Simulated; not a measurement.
The numbers are results of B3LYP-D3(BJ)/def2-SVP // PBE-D3(BJ)/def2-SVP, not measurements. Isolated molecules, 0 K electronic values unless said otherwise. One relaxed conformer stands for a flexible species; it need not be the lowest. B3LYP has the VWN-RPA correlation part, as in Gaussian.  In the def2 sets, heavy atoms carry core potentials.

Reference species: football cage [(HSn)11(methylSn)O14(OH)6]2+, five-coordinate site (charge +2, multiplicity 1).

```yaml
vertical electron affinity (Delta-SCF): 6.55 eV
LUMO: -7.67 eV
HOMO–LUMO gap: 5.49 eV
```

After one change: the vertical electron affinity (Delta-SCF) falls by 0.07 eV; the LUMO rises by 0.10 eV; the HOMO–LUMO gap drops by 0.77 eV.

Name the change that produced these shifts. The new species is one of these.
(A) football cage [(HSn)11(tert-butylSn)O14(OH)6]2+, five-coordinate site
(B) football cage [(HSn)11(benzylSn)O14(OH)6]2+, five-coordinate site
(C) football cage [(HSn)11(trifluoromethylSn)O14(OH)6]2+, five-coordinate site
(D) football cage [(HSn)11(vinylSn)O14(OH)6]2+, five-coordinate site

A, football cage [(HSn)11(tert-butylSn)O14(OH)6]2+, five-coordinate site
